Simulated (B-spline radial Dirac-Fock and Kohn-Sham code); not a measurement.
**Pa⁸⁺: N6-O45O45 lines in intermediate coupling**

System: protactinium as Pa⁸⁺, [Xe] 4f14 5d10 6s2 6p3.

The run's input, task.json:

```json
{"items": [{
  "Z": 91,
  "q": 8,
  "cfg": [[1, 0, 2], [2, 0, 2], [2, 1, 6], [3, 0, 2], [3, 1, 6], [3, 2, 10], [4, 0, 2], [4, 1, 6], [4, 2, 10], [4, 3, 14], [5, 0, 2], [5, 1, 6], [5, 2, 10], [6, 0, 2], [6, 1, 3]],
  "A": 231,
  "rrms": 5.6995,
  "do": ["binding", "quiet", "double"]
}]}
```

Run with: `python xray_run.py task.json out`

Method: relaxed Dirac-Fock hole states (ΔSCF) with Breit and QED corrections and a finite nucleus. Computed with an atomic code on a B-spline grid. The two-hole levels come from diagonalising the Coulomb interaction among the jj configurations; intensities are independent-particle Coulomb rates. Kinetic energies are from the vacuum level. Electron correlation is not included. Open outer shells are spectators and are not coupled to the holes.

| kinetic energy (eV) | J | leading jj holes (weight) | leading LS term (weight) | intensity (%) |
| --- | --- | --- | --- | --- |
| 35.06 | 0 | O4O4 (0.95) | ¹S0 (0.62) | 15.7 |
| 40.53 | 2 | O4O4 (0.97) | ³F2 (0.52) | 22.3 |
| 46.12 | 4 | O4O5 (0.98) | ¹G4 (0.90) | 35.6 |
| 46.63 | 1 | O4O5 (1.00) | ³P1 (1.00) | 5.2 |
| 47.57 | 2 | O4O5 (0.97) | ³P2 (0.51) | 7.2 |
| 49.49 | 3 | O4O5 (1.00) | ³F3 (1.00) | 7.5 |
| 51.15 | 0 | O5O5 (0.95) | ³P0 (0.62) | 0.5 |
| 54.95 | 2 | O5O5 (0.99) | ¹D2 (0.49) | 3.8 |
| 56.84 | 4 | O5O5 (0.98) | ³F4 (0.90) | 2.1 |

The strongest line, by its leading LS label ¹G4, lies at 46.12 eV. The mean weight of the leading component is 0.98 in jj and 0.73 in LS coupling, so jj labels describe these levels better.
